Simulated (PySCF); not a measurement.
Some computed properties have been withheld. Give your best values.

cis-RuMe2(CO)4, C₆H₆O₄Ru (singlet state).
Structure used (PBE0-D3(BJ)/def2-SVP), in Å, numbered top down from 1:
```
atom  x, y, z in Å
Ru1   -0.4068    0.0043   -0.4084
C2    -0.3475   -0.0274    1.7818
H3    -1.2282   -0.5270    2.2104
H4    -0.3084    0.9890    2.1985
H5     0.5552   -0.5596    2.1118
C6    -0.2481   -0.0008   -2.3398
O7    -0.1156   -0.0075   -3.4720
C8     1.7815    0.0081   -0.3075
H9     2.2284    0.5996   -1.1194
H10    2.1910   -1.0095   -0.3785
H11    2.0977    0.4344    0.6544
C12   -2.3416    0.0353   -0.2971
O13   -3.4768    0.0604   -0.1971
C14   -0.1665    1.9061   -0.1978
O15    0.0365    3.0091   -0.0085
C16   -0.2262   -1.9044   -0.1845
O17   -0.0532   -3.0108    0.0140
```

```tsv
property	level	value
rotational constants A, B, C	PBE0-D3(BJ)/def2-SVP	?
dipole moment	CAM-B3LYP/def2-SVPD	0.71 D
HOMO energy	CAM-B3LYP/def2-SVPD	-9.15 eV
LUMO energy	CAM-B3LYP/def2-SVPD	?
lowest singlet excitation	TDDFT CAM-B3LYP/def2-SVPD	?
strongest line among the 10 lowest singlet transitions	TDDFT CAM-B3LYP/def2-SVPD	?
lowest triplet excitation (Tamm–Dancoff)	TDA CAM-B3LYP/def2-SVPD	5.00 eV
static isotropic polarisability	CAM-B3LYP/def2-SVPD	122.0 au
13C chemical shifts (computed TMS as zero) by class	GIAO PBE0/pcSseg-1 (def2-TZVP on Ru)	220.3 (C14/C16), 210.4 (C6/C12), -9.1 (C2/C8) ppm
1H chemical shifts (computed TMS as zero) by class	GIAO PBE0/pcSseg-1 (def2-TZVP on Ru)	?
```

The electronic properties come from PySCF, for the isolated species, density fitting. Atoms past krypton carry effective core potentials; spin–orbit coupling is left out. Atoms bound to Ru lack the heavy atom's spin–orbit term in their shielding, so their NMR values are less reliable. NMR classes are plain means over equivalent atoms (diastereotopic ones count apart unless rotation or inversion swaps them), as if these changed places fast; in this geometry the members of some classes differ.

(1) Give the rotational constants A, B, C.

(2) Give the 1H chemical shifts (computed TMS as zero) by class.

(3) What is the lowest singlet excitation?

(4) The strongest line among the 10 lowest singlet transitions?

(5) Give the LUMO energy.

Answers

(1) 0.898, 0.787, 0.742 GHz.

(2) -0.19 (H3/H4/H5/H9/H10/H11) ppm.

(3) 5.44 eV (228 nm, f = 0.006).

(4) S7/S8 at 5.80 eV (214 nm, f = 0.015 summed over these states).

(5) -0.30 eV.

The principal polarisabilities are 120.0, 121.5 and 124.5 au; their mean is the isotropic value. The largest Löwdin shares of the HOMO are 0.23 on C8, 0.22 on C2, 0.21 on Ru1 and 0.05 on H11. The vertical singlet–triplet gap S1 − T1 is 0.44 eV (TDDFT singlet less Tamm–Dancoff triplet). The polarisability is 18.08 Å³ as a volume (1 au = 0.148185 Å³). No computed singlet falls in the visible range (750 to 380 nm, 1.65 to 3.26 eV); S1 lies 2.18 eV above its blue end.

Wall times with 17 atoms in the input: PBE0/pcSseg-1 Ru:def2-TZVP NMR shielding, 73 s; TDDFT CAM-B3LYP/def2-SVPD, 2.9 min; PBE0-D3(BJ)/def2-SVP geometry optimisation, 4 min. They ran on one thread of Arm Neoverse V2. Each time covers all that its run computed. The hosts were shared with other jobs, which can slow a run.
